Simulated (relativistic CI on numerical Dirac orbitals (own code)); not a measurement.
Electric-dipole lines of Ds²⁶⁺

Computed by Dirac-Coulomb-Breit CI, orbitals from a KLI potential per configuration, a model potential for QED, unscaled Slater integrals (own radial code, finite nucleus).

Configuration list (outside the closed core [Xe] 4f14): 5d10 5f4 6s2, 5d10 5f5 6s, 5d10 5f4 6s 6p, 5d10 5f3 6s2 6p, 5d10 5f3 6s2 5g, 5d9 5f5 6s2, 5d10 5f3 6s2 6d, 5d10 5f3 6s2 7s, 5d10 5f3 6s2 7d, 5d10 5f2 6s2 6p2, 5d10 5f2 6s 6p3, 5d10 5f 6s2 6p3, 5d10 5f 6s2 5g 6p2, 5d10 5f 6s2 6p2 6d. Double excitations out of closed p, d and f shells are left out; levels of such configurations are missing from the list, as are those of other unlisted configurations, and high levels can miss mixing partners.

```tsv
λ vac (Å)	Lower	Upper	A (s⁻¹)	log gf	S velocity/length
423.43	5d10 5f4 6s2 5I_4 [1]	5d10 5f5 6s 3G°_3 [295]	5.15e+05	-4.01	0.22
431.47	5d10 5f4 6s2 5I_4 [1]	5d10 5f5 6s 3H°_5 [288]	5.03e+05	-3.81	0.21
443.64	5d10 5f4 6s2 5I_4 [6]	5d10 5f5 6s 3D°_3 [399]	1.40e+06	-3.54	0.22
449.01	5d10 5f4 6s2 5I_4 [6]	5d10 5f5 6s 1F°_3 [391]	8.64e+05	-3.74	0.25
467.47	5d10 5f4 6s2 5I_6 [10]	5d10 5f5 6s 1K°_7 [382]	3.75e+05	-3.74	0.20
472.64	5d10 5f4 6s2 3K_7 [14]	5d10 5f5 6s 1I°_6 [389]	5.90e+05	-3.59	0.20
473.42	5d10 5f4 6s2 5I_4 [1]	5d10 5f5 6s 3H°_4 [233]	4.31e+05	-3.88	0.25
475.71	5d10 5f4 6s2 3F_2 [3]	5d10 5f5 6s 3D°_2 [290]	9.14e+05	-3.81	0.31
480.66	5d10 5f4 6s2 3K_7 [14]	5d10 5f5 6s 1K°_7 [382]	5.13e+05	-3.57	0.24
499.43	5d10 5f4 6s2 5I_5 [5]	5d10 5f5 6s 3H°_5 [311]	2.86e+05	-3.93	0.28
502.91	5d10 5f4 6s2 5I_4 [1]	5d10 5f5 6s 3G°_3 [197]	3.16e+05	-4.08	0.29
510.33	5d10 5f4 6s2 3M_8 [18]	5d10 5f5 6s 3K°_7 [364]	4.59e+05	-3.57	0.30
519.22	5d10 5f4 6s2 5I_4 [1]	5d10 5f5 6s 3H°_4 [188]	4.05e+05	-3.83	0.24
534.49	5d10 5f4 6s2 3F_2 [3]	5d10 5f5 6s 3F°_2 [229]	5.28e+05	-3.95	0.28
535.35	5d10 5f4 6s2 3M_8 [18]	5d10 5f5 6s 3K°_8 [347]	4.86e+05	-3.45	0.34
541.78	5d10 5f4 6s2 5I_5 [5]	5d10 5f5 6s 3H°_6 [275]	2.06e+05	-3.93	0.21
557.07	5d10 5f4 6s2 5I_4 [1]	5d10 5f5 6s 3I°_5 [159]	3.10e+05	-3.80	0.31
561.11	5d10 5f4 6s2 5I_4 [1]	5d10 5f5 6s 3H°_4 [155]	2.11e+05	-4.05	0.32
586.67	5d10 5f4 6s2 5I_4 [1]	5d10 5f5 6s 5H°_3 [140]	5.85e+05	-3.67	0.25
721.56	5d10 5f4 6s2 3K_7 [14]	5d10 5f5 6s 5K°_8 [213]	1.59e+05	-3.68	0.22
```

Terms are leading LS components. Brackets give the number of a level in order of energy, since labels repeat. The list gives strong lines, with weight on those to low levels, among the lowest 400 of 6622 levels, so that lines to higher ones, which can be the strongest, are missing. Levels whose partners in the same complex of configurations lie outside the list can be far off, and so can their lines. Rates are taken at the computed energies, electric ones in the length gauge. A velocity-to-length ratio far from 1 marks an uncertain rate.

At this charge transitions that keep the count of f electrons are usually good to a few per cent. Terms inside the open d or f shell come out 10 to 20 % too wide with unscaled integrals. Levels that differ in their count of f electrons can be misplaced by several ten thousand cm⁻¹, since the correlation energy of f electrons is missing or only estimated; rates across such gaps can be off by orders of magnitude.

LS names give the leading component of a level, which can be under half, so a name can repeat, a term be missing and a line seem to break the LS rules.

Cost: the calculation behind this took 8 s on one thread of Arm Neoverse V2. The host was shared, so the time is rough.
